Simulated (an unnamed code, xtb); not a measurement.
One start relaxed at several levels (xtb for GFN2-xTB, else the unnamed code in def2-TZVP with def2 ECPs; the unnamed code runs unrestricted): Sn(OH)3 (intended: SMILES [OH][Sn]([OH])[OH]), bond O6-H7 stretched by 0.5 A.

```xyz
7

Sn    -0.4245     0.6552     0.2857
O     -0.3020     0.4834    -1.8035
H      0.4325     0.9373    -2.2178
O      1.5487     0.8180     0.9759
H      1.7486     0.2842     1.7469
O     -1.0882    -1.2103     0.9711
H     -1.9149    -1.9679     0.0416
```
Charge 0, spin multiplicity 2.

Bonds are judged by distance (1.2 times the sum of covalent radii, 1.32 for bridging hydrogen, 1.5 where pieces are held stiffly; atoms across a flat four-ring of two O, N, S or halogen bridges, and doubly bridged s-block atoms, are not joined).

The multiplicity alone is fixed; the levels may sit in different spatial states.

| level | first stationary point | lowering from it (kcal/mol) | final structure | point group | O–Sn bonds (Å) | O–H bonds (Å) | lowest mode (cm⁻¹) | rough cost (core-s, shared machine) |
|---|---|---|---|---|---|---|---|---|
| GFN2-xTB | minimum | 0.0 | same bonds | C3 | 2.098 | 0.957 | 92 | - |
| B3LYP (VWN5)-D3(BJ) | minimum | 0.0 | same bonds | C3 | 1.993 | 0.966 | 86 | 300 |

Spin–orbit coupling is left out, which matters for heavy atoms.
GFN2-xTB: This xTB method has no spin polarisation; the multiplicity only sets the occupations.
B3LYP (VWN5)-D3(BJ): At the end point <S²> = 0.76.
